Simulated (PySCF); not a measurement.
Ligands exchanged one at a time, In OCH3-C2H5. Gas-phase values, no solvent. One relaxed conformer stands for each flexible species; it need not be the lowest. Strings in code marks are SMILES.

The S1–T1 gap (TDA) from two functionals at the same geometries (CAM-B3LYP-D3(BJ)/def2-SVP), both in PySCF: PBE-D3(BJ)/def2-TZVP and CAM-B3LYP-D3(BJ)/def2-TZVP. Excitations are Tamm–Dancoff values on a coarser integration grid. The basis has no diffuse functions, so Rydberg states are missing or too high.

```
species                                                    CAM-B3LYP-D3(BJ)/def2-TZVP (eV)
---------------------------------------------------------  -------------------------------
0 of 3 OCH3 replaced by C2H5 (`C[O][In]([O]C)[O]C`)                                   0.37
1 of 3 OCH3 replaced by C2H5 (`C[CH2][In]([O]C)[O]C`)                                 0.43
2 of 3 OCH3 replaced by C2H5                                                          0.21
3 of 3 OCH3 replaced by C2H5 (`C[CH2][In]([CH2]C)[CH2]C`)                             0.23
```

Problem. What does PBE-D3(BJ)/def2-TZVP give for each?

Solution. 
- 0 of 3 OCH3 replaced by C2H5 (`C[O][In]([O]C)[O]C`): 0.27
- 1 of 3 OCH3 replaced by C2H5 (`C[CH2][In]([O]C)[O]C`): 0.24
- 2 of 3 OCH3 replaced by C2H5: 0.30
- 3 of 3 OCH3 replaced by C2H5 (`C[CH2][In]([CH2]C)[CH2]C`): 0.20
Over these rows, drawn at random from the members with no instability flagged (it was tested for open shells, ions and some series alone), PBE minus CAM-B3LYP-D3(BJ): mean -0.06 eV, from -0.19 eV to +0.09 eV.
